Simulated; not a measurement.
All-electron atom: Cf3+ in [Rn] 5f8 7s1 (not the ground configuration). Method: scalar-relativistic Kohn-Sham, r2SCAN, spin-polarised, spherical densities, finite nucleus; open shells are filled with parallel spins first (spin-orbit coupling, left out, can overturn this in heavy ions); meta-GGA in the generalised Kohn-Sham scheme; Fermi nuclear charge, rms radius 5.84 fm (estimated from 0.836 A^(1/3) + 0.57 fm); computed with a radial shooting solver on a logarithmic mesh with Libxc functionals.

Unscreened Slater integrals over Kohn-Sham orbitals (hartree). They are taken over the spin-up orbitals.

F0(7s,7s): 0.30861
F0(7s,5f): 0.38648
G3(7s,5f): 0.023547
F0(7s,6p): 0.36926
G1(7s,6p): 0.041700
F0(7s,6s): 0.37946
G0(7s,6s): 0.018217
F0(5f,5f): 0.84483
F2(5f,5f): 0.42387
F4(5f,5f): 0.27817
F6(5f,5f): 0.20474
F0(5f,6p): 0.65950
F2(5f,6p): 0.28899
G2(5f,6p): 0.17878
G4(5f,6p): 0.13455
F0(5f,6s): 0.75696
G3(5f,6s): 0.23018
F0(6p,6p): 0.57930
F2(6p,6p): 0.31748
F0(6p,6s): 0.63099
G1(6p,6s): 0.39126
F0(6s,6s): 0.70735

Derived for the open shells (J is the average intra-shell exchange parameter used in DFT+U). 5f: F4/F2 = 0.656, F6/F2 = 0.483, J = (286 F2 + 195 F4 + 250 F6)/6435 = 0.03522 hartree.

Timing: the run behind this took 0.31 s of wall time on one thread (processor not recorded).
